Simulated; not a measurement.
The program was given this input:
Input:
```yaml
crystal:
  periodic: [false, false, false]
  atoms:
    - {symbol: O, position_ang: [1.15623491, -0.01312691, 0.00983414]}
    - {symbol: C, position_ang: [-0.02457140, 0.19152173, 0.00045866]}
    - {symbol: O, position_ang: [-1.11548103, -0.30452915, -0.01059486]}
    - {symbol: H, position_ang: [-0.17860263, 1.39211811, 0.00333384]}
basis:
  gaussian:
    orbitals: 6-31G__.json
hamiltonian:
  xc: blyp
  dispersion: d3bjatm
magnetization: {spin_polarized: true, initial_magnetization: 1}
```
The basis file holds 6-31G** in the JSON format of the Basis Set Exchange.

Question: Estimate the number of basis functions that the program with BLYP-D3BJATM/6-31G** returns for this input.

Answer: 50

Question: Predict the total energy from BLYP-D3BJATM/6-31G**.

Answer: -189.0593 Eh

Question: Predict the <S^2> from BLYP-D3BJATM/6-31G**.

Answer: 0.753
